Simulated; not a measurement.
## Molecular dynamics of ClF2H5O2Si

input.yaml

```yaml
crystal:
  periodic: [false, false, false]
  atoms:
    - { symbol: Si, position_ang: [-0.987278, 0.838537, -0.62336] }
    - { symbol: Cl, position_ang: [-1.01258, -1.620426, -0.505076] }
    - { symbol: F, position_ang: [-0.58101, 0.669176, -2.16352] }
    - { symbol: F, position_ang: [-0.895225, 2.477644, -0.548119] }
    - { symbol: H, position_ang: [-2.356913, 0.679167, -0.169551] }
    - { symbol: H, position_ang: [1.134833, -0.394818, 0.636689] }
    - { symbol: O, position_ang: [0.383305, 0.704906, 0.421012] }
    - { symbol: H, position_ang: [0.685824, -1.789446, 0.141224] }
    - { symbol: O, position_ang: [1.493753, -1.409459, 0.667006] }
    - { symbol: H, position_ang: [0.730148, 1.586054, 0.579416] }
    - { symbol: H, position_ang: [1.405143, -1.741534, 1.564278] }
magnetization:
  spin_polarized: true
basis:
  gaussian: { orbitals: def2-SVP }
hamiltonian:
  xc: { name: BHLYP }
md:
  timestep: 0.5
  n_steps: 200
  ensemble: nve
  temperature: 100.0
  initial_velocities: maxwell_boltzmann
  seed: 8317
```

Run as:

```bash
$ dft run input.yaml --threads 4 --pin off --max-ram 5120MiB --backend cpu --events-out ev --progress --plain --runs-dir out
```

It starts at the highest image of a converged band. Of that band: Beside the main top the profile has a ripple of under 15 meV (maxima at images 2, 4), which may be a very shallow well or noise. A vibrational analysis at the climbing image gives one clearly imaginary mode, 168i cm⁻¹: a first-order saddle point.

Output, in part (one step line in 4, the closing report, with atoms numbered from 0):

```
md step     0: t =     0.00 fs  T =   100.0 K  F+E_penalty+E_count = -29996.19124264 eV  E_kin = 0.116334 eV  conserved = -29996.07490864 eV  (30 SCF iters)
md step     4: t =     2.00 fs  T =    75.9 K  F+E_penalty+E_count = -29996.16282946 eV  E_kin = 0.088276 eV  conserved = -29996.07455357 eV  (27 SCF iters)
md step     8: t =     4.00 fs  T =    66.7 K  F+E_penalty+E_count = -29996.15222023 eV  E_kin = 0.077553 eV  conserved = -29996.07466748 eV  (27 SCF iters)
md step    12: t =     6.00 fs  T =    59.8 K  F+E_penalty+E_count = -29996.14438495 eV  E_kin = 0.069572 eV  conserved = -29996.07481300 eV  (27 SCF iters)
md step    16: t =     8.00 fs  T =    29.4 K  F+E_penalty+E_count = -29996.10870075 eV  E_kin = 0.034260 eV  conserved = -29996.07444072 eV  (27 SCF iters)
md step    20: t =    10.00 fs  T =    34.3 K  F+E_penalty+E_count = -29996.11451022 eV  E_kin = 0.039895 eV  conserved = -29996.07461520 eV  (26 SCF iters)
md step    24: t =    12.00 fs  T =    43.3 K  F+E_penalty+E_count = -29996.12527118 eV  E_kin = 0.050369 eV  conserved = -29996.07490205 eV  (27 SCF iters)
md step    28: t =    14.00 fs  T =    25.6 K  F+E_penalty+E_count = -29996.10408669 eV  E_kin = 0.029731 eV  conserved = -29996.07435553 eV  (27 SCF iters)
md step    32: t =    16.00 fs  T =    49.5 K  F+E_penalty+E_count = -29996.13242351 eV  E_kin = 0.057571 eV  conserved = -29996.07485288 eV  (27 SCF iters)
md step    36: t =    18.00 fs  T =    52.1 K  F+E_penalty+E_count = -29996.13525310 eV  E_kin = 0.060564 eV  conserved = -29996.07468957 eV  (26 SCF iters)
md step    40: t =    20.00 fs  T =    43.0 K  F+E_penalty+E_count = -29996.12455498 eV  E_kin = 0.050063 eV  conserved = -29996.07449226 eV  (27 SCF iters)
md step    44: t =    22.00 fs  T =    57.6 K  F+E_penalty+E_count = -29996.14170335 eV  E_kin = 0.067028 eV  conserved = -29996.07467543 eV  (31 SCF iters)
md step    48: t =    24.00 fs  T =    63.8 K  F+E_penalty+E_count = -29996.14905689 eV  E_kin = 0.074233 eV  conserved = -29996.07482421 eV  (27 SCF iters)
md step    52: t =    26.00 fs  T =    38.7 K  F+E_penalty+E_count = -29996.11957297 eV  E_kin = 0.045033 eV  conserved = -29996.07453953 eV  (26 SCF iters)
md step    56: t =    28.00 fs  T =    28.4 K  F+E_penalty+E_count = -29996.10758752 eV  E_kin = 0.033041 eV  conserved = -29996.07454619 eV  (27 SCF iters)
md step    60: t =    30.00 fs  T =    34.8 K  F+E_penalty+E_count = -29996.11518281 eV  E_kin = 0.040467 eV  conserved = -29996.07471600 eV  (28 SCF iters)
md step    64: t =    32.00 fs  T =    30.0 K  F+E_penalty+E_count = -29996.10948129 eV  E_kin = 0.034944 eV  conserved = -29996.07453752 eV  (28 SCF iters)
md step    68: t =    34.00 fs  T =    37.0 K  F+E_penalty+E_count = -29996.11765105 eV  E_kin = 0.043056 eV  conserved = -29996.07459541 eV  (27 SCF iters)
md step    72: t =    36.00 fs  T =    49.5 K  F+E_penalty+E_count = -29996.13225243 eV  E_kin = 0.057595 eV  conserved = -29996.07465695 eV  (27 SCF iters)
md step    76: t =    38.00 fs  T =    57.1 K  F+E_penalty+E_count = -29996.14101195 eV  E_kin = 0.066400 eV  conserved = -29996.07461168 eV  (27 SCF iters)
md step    80: t =    40.00 fs  T =    65.8 K  F+E_penalty+E_count = -29996.15121494 eV  E_kin = 0.076559 eV  conserved = -29996.07465585 eV  (27 SCF iters)
md step    84: t =    42.00 fs  T =    70.2 K  F+E_penalty+E_count = -29996.15632940 eV  E_kin = 0.081681 eV  conserved = -29996.07464819 eV  (34 SCF iters)
md step    88: t =    44.00 fs  T =    69.9 K  F+E_penalty+E_count = -29996.15592843 eV  E_kin = 0.081336 eV  conserved = -29996.07459249 eV  (28 SCF iters)
md step    92: t =    46.00 fs  T =    70.8 K  F+E_penalty+E_count = -29996.15702493 eV  E_kin = 0.082371 eV  conserved = -29996.07465380 eV  (28 SCF iters)
md step    96: t =    48.00 fs  T =    65.5 K  F+E_penalty+E_count = -29996.15085719 eV  E_kin = 0.076256 eV  conserved = -29996.07460159 eV  (26 SCF iters)
md step   100: t =    50.00 fs  T =    59.0 K  F+E_penalty+E_count = -29996.14326327 eV  E_kin = 0.068597 eV  conserved = -29996.07466656 eV  (27 SCF iters)
md step   104: t =    52.00 fs  T =    44.8 K  F+E_penalty+E_count = -29996.12671348 eV  E_kin = 0.052159 eV  conserved = -29996.07455412 eV  (26 SCF iters)
md step   108: t =    54.00 fs  T =    41.0 K  F+E_penalty+E_count = -29996.12226008 eV  E_kin = 0.047707 eV  conserved = -29996.07455342 eV  (26 SCF iters)
md step   112: t =    56.00 fs  T =    47.5 K  F+E_penalty+E_count = -29996.12997755 eV  E_kin = 0.055313 eV  conserved = -29996.07466415 eV  (27 SCF iters)
md step   116: t =    58.00 fs  T =    46.9 K  F+E_penalty+E_count = -29996.12911564 eV  E_kin = 0.054516 eV  conserved = -29996.07459991 eV  (27 SCF iters)
md step   120: t =    60.00 fs  T =    46.9 K  F+E_penalty+E_count = -29996.12922198 eV  E_kin = 0.054607 eV  conserved = -29996.07461497 eV  (27 SCF iters)
md step   124: t =    62.00 fs  T =    46.7 K  F+E_penalty+E_count = -29996.12890091 eV  E_kin = 0.054290 eV  conserved = -29996.07461125 eV  (27 SCF iters)
md step   128: t =    64.00 fs  T =    48.5 K  F+E_penalty+E_count = -29996.13101301 eV  E_kin = 0.056459 eV  conserved = -29996.07455440 eV  (27 SCF iters)
md step   132: t =    66.00 fs  T =    58.5 K  F+E_penalty+E_count = -29996.14277579 eV  E_kin = 0.068100 eV  conserved = -29996.07467614 eV  (27 SCF iters)
md step   136: t =    68.00 fs  T =    58.3 K  F+E_penalty+E_count = -29996.14243752 eV  E_kin = 0.067805 eV  conserved = -29996.07463301 eV  (29 SCF iters)
md step   140: t =    70.00 fs  T =    53.4 K  F+E_penalty+E_count = -29996.13672518 eV  E_kin = 0.062132 eV  conserved = -29996.07459319 eV  (28 SCF iters)
md step   144: t =    72.00 fs  T =    50.1 K  F+E_penalty+E_count = -29996.13295661 eV  E_kin = 0.058304 eV  conserved = -29996.07465284 eV  (28 SCF iters)
md step   148: t =    74.00 fs  T =    45.1 K  F+E_penalty+E_count = -29996.12691634 eV  E_kin = 0.052419 eV  conserved = -29996.07449778 eV  (27 SCF iters)
md step   152: t =    76.00 fs  T =    58.3 K  F+E_penalty+E_count = -29996.14251028 eV  E_kin = 0.067858 eV  conserved = -29996.07465254 eV  (28 SCF iters)
md step   156: t =    78.00 fs  T =    70.6 K  F+E_penalty+E_count = -29996.15671055 eV  E_kin = 0.082105 eV  conserved = -29996.07460516 eV  (28 SCF iters)
md step   160: t =    80.00 fs  T =    84.3 K  F+E_penalty+E_count = -29996.17269676 eV  E_kin = 0.098090 eV  conserved = -29996.07460667 eV  (27 SCF iters)
md step   164: t =    82.00 fs  T =   100.3 K  F+E_penalty+E_count = -29996.19136693 eV  E_kin = 0.116719 eV  conserved = -29996.07464809 eV  (28 SCF iters)
md step   168: t =    84.00 fs  T =   112.0 K  F+E_penalty+E_count = -29996.20483916 eV  E_kin = 0.130245 eV  conserved = -29996.07459378 eV  (27 SCF iters)
md step   172: t =    86.00 fs  T =   124.5 K  F+E_penalty+E_count = -29996.21953431 eV  E_kin = 0.144852 eV  conserved = -29996.07468219 eV  (26 SCF iters)
md step   176: t =    88.00 fs  T =   126.7 K  F+E_penalty+E_count = -29996.22198519 eV  E_kin = 0.147350 eV  conserved = -29996.07463521 eV  (27 SCF iters)
md step   180: t =    90.00 fs  T =   125.8 K  F+E_penalty+E_count = -29996.22091189 eV  E_kin = 0.146305 eV  conserved = -29996.07460643 eV  (27 SCF iters)
md step   184: t =    92.00 fs  T =   125.3 K  F+E_penalty+E_count = -29996.22043077 eV  E_kin = 0.145760 eV  conserved = -29996.07467109 eV  (27 SCF iters)
md step   188: t =    94.00 fs  T =   123.6 K  F+E_penalty+E_count = -29996.21828347 eV  E_kin = 0.143781 eV  conserved = -29996.07450244 eV  (27 SCF iters)
md step   192: t =    96.00 fs  T =   140.7 K  F+E_penalty+E_count = -29996.23839220 eV  E_kin = 0.163709 eV  conserved = -29996.07468297 eV  (26 SCF iters)
md step   196: t =    98.00 fs  T =   153.2 K  F+E_penalty+E_count = -29996.25283678 eV  E_kin = 0.178197 eV  conserved = -29996.07463988 eV  (27 SCF iters)
md step   200: t =   100.00 fs  T =   158.5 K  F+E_penalty+E_count = -29996.25910271 eV  E_kin = 0.184364 eV  conserved = -29996.07473842 eV  (29 SCF iters)
Total energy: -29996.25925833 eV, -1102.3421955487 hartree
Atom 0 at    -1.042043     0.737391    -0.652176 Å, force    -0.163567     0.305957    -0.060496 eV/Å
Atom 1 at    -1.055498    -1.537284    -0.519284 Å, force     0.000120     0.402470    -0.089051 eV/Å
Atom 2 at    -0.588669     0.712907    -2.189897 Å, force    -0.032487    -0.218609    -0.139841 eV/Å
Atom 3 at    -0.823336     2.393552    -0.505956 Å, force    -0.272426    -0.214652    -0.057587 eV/Å
Atom 4 at    -2.420019     0.721937    -0.184036 Å, force    -0.033005     0.077183    -0.038527 eV/Å
Atom 5 at     0.991039    -0.113767     0.625271 Å, force    -0.388410     0.132773    -0.175506 eV/Å
Atom 6 at     0.379496     0.715779     0.417464 Å, force     0.634542    -0.437298     0.284323 eV/Å
Atom 7 at     1.063178    -1.931588     0.138314 Å, force    -0.216171     0.087486     0.166430 eV/Å
Atom 8 at     1.587201    -1.387172     0.743934 Å, force     0.646314     0.153538    -0.020768 eV/Å
Atom 9 at     0.792296     1.587372     0.406124 Å, force    -0.059138    -0.116361     0.101837 eV/Å
Atom 10 at     1.574445    -1.795969     1.606716 Å, force    -0.115772    -0.172486     0.029186 eV/Å
Dipole moment:     0.802623    -0.257351     0.935341 e Å
```

The run went to its last step. The conserved energy stayed within 0.051 meV per atom of its start (net change 0.016 meV per atom), so the integration is sound. A run of 0.1 ps of so small a system gives no equilibrium averages. The orbitals were unrestricted but ended closed-shell.

Between its relaxed ends the band would form Cl2–H8, H6–O9 and break Si1–Cl2, H6–O7, H8–O9. These pairs go: Cl2–H8 1.83 → 2.25 Å, H6–O9 1.08 → 1.41 Å, Si1–Cl2 2.46 → 2.28 Å, H6–O7 1.35 → 1.05 Å, H8–O9 1.04 → 0.97 Å. In the last frame they stand as before the step (other bonds may differ from the relaxed reactants and products). It ends as ClF2H3OSi + H2O. Pairs count as bonded within 1.25 times the sum of covalent radii (0.12 Å more for H–H).

Last frame:

```xyz
11
Properties=species:S:1:pos:R:3
Si -1.042 0.737 -0.652
Cl -1.056 -1.537 -0.519
F -0.589 0.713 -2.190
F -0.823 2.394 -0.506
H -2.420 0.722 -0.184
H 0.991 -0.114 0.625
O 0.380 0.716 0.417
H 1.063 -1.932 0.138
O 1.587 -1.387 0.744
H 0.792 1.587 0.406
H 1.574 -1.796 1.607
```

The run took 16 min on 4 threads of Arm Neoverse N1, with other jobs on the host, peak memory 0.41 GiB.
